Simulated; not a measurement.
Task: These are the eigenvalues of the occupied orbitals of an atom or ion with whole-number occupations (hartree). All-electron calculation, scalar-relativistic Kohn-Sham, PBE, spin-unpolarised, spherical densities, point nucleus. Program: a radial shooting solver on a logarithmic mesh with Libxc functionals.

1s: -3734.547
2s: -689.2005
2p: -583.4432
3s: -175.4839
3p: -145.6903
3d: -117.6923
4s: -47.90898
4p: -38.15196
4d: -27.60800
4f: -16.16277
5s: -15.09946
5p: -12.12035
5d: -8.75255

Which element is it, and in what charge state? The configuration may be excited.

Result: Z = 87, francium, charge +12: Fr12+ in [Xe] 4f14 5d7. The list shows which subshells hold electrons but not how many an open one holds; the 1s level, -3734.5 hartree, gives Z - s = 86.4 by -(Z - s)^2/2, which with screening and relativity narrows Z to a few neighbours, and the depths of the outer levels then fix element, charge and occupations together.

Run time: the calculation behind this took 0.12 s of wall time on one thread (processor not recorded).
